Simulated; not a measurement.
Exchange energies: the exact (Fock) value of the Kohn-Sham orbitals and density-functional approximations, as 100 (|E| - |E exact|)/|E exact|, negative where the magnitude is too small. Species: Ag [Kr] 4d10 5s1; In+ [Kr] 4d10 5s2; Am [Rn] 5f7 7s2; B2+ [He] 2s1. Method: non-relativistic Kohn-Sham, LDA (Slater exchange, Perdew-Wang correlation), spin-polarised, spherical densities, point nucleus; computed with a radial shooting solver on a logarithmic mesh with Libxc functionals. Every spin shell is full or empty, so the densities are truly spherical. Functionals are evaluated on that one density, not self-consistently.

\begin{tabular}{lrrrr}
functional & Ag & In+ & Am & B2+ \\ \hline
exact (hartree) & -143.783 & -153.454 & -454.658 & -3.19714 \\
LDA & -4.91 & -4.86 & -3.50 & -13.34 \\
B88 & +0.08 & +0.06 & +0.07 & -0.27 \\
PBEsol & -2.26 & -2.25 & -1.66 & -5.58 \\
revPBE & -0.23 & -0.25 & -0.25 & +0.08 \\
PW86 & -0.10 & -0.15 & -0.43 & +0.50 \\
OPTX & +1.22 & +1.24 & +2.10 & -0.12 \\
WC & -0.82 & -0.83 & -0.56 & -3.29 \\
AM05 & -4.56 & -4.52 & -3.34 & -10.40 \\
TPSS & -0.21 & -0.25 & -0.46 & +0.38 \\
revTPSS & -0.86 & -0.89 & -0.88 & +0.26 \\
SCAN & +0.22 & +0.20 & +0.02 & -0.06 \\
r2SCAN & -0.05 & -0.08 & -0.22 & -0.10 \\
\end{tabular}

Run times: 4 timed runs behind this took 0.05 to 0.23 s of wall time each, on one thread (processor not recorded).
